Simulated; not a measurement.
Ionisation ladder of manganese, from Mn22+ to Mn24+. Each ion is in the ground configuration listed by NIST, and IE = E(next ion) - E(this ion), with E = 0 for the bare nucleus. Calculated with a radial shooting solver on a logarithmic mesh with Libxc functionals: scalar-relativistic Kohn-Sham, r2SCAN, spin-polarised, spherical densities, finite nucleus; open shells are filled with parallel spins first; meta-GGA in the generalised Kohn-Sham scheme; Fermi nuclear charge, rms radius 3.7057 fm.

species,configuration,E (hartree),"IE, Delta-SCF (eV)",-e(HOMO) (eV),HOMO,<r> HOMO (bohr),"IE, NIST (eV)",kind,error (eV)
Mn22+,[He] 2s1,-683.72579,1879.6,1847.3,2s up,0.250,1879.9,theory,-0.3
Mn23+,[He],-614.65304,8149.7,8010.5,1s,0.0603,8140.8,theory,+9.0
Mn24+,1s1,-315.15527,8575.8,8433.4,1s up,0.0594,8572.0,theory,+3.9

Reference values: NIST Atomic Spectra Database (exp. = measured, semi-emp. = semi-empirical, theory = theoretical value adopted there). The ionisation energy per charge of the ion left behind rises most, in proportion, at Mn23+ ([He]), from 81.720 to 339.57 eV.

Cost: 3 timed runs behind this needed 0.04 to 0.09 s of wall time each, on one thread (processor not recorded).
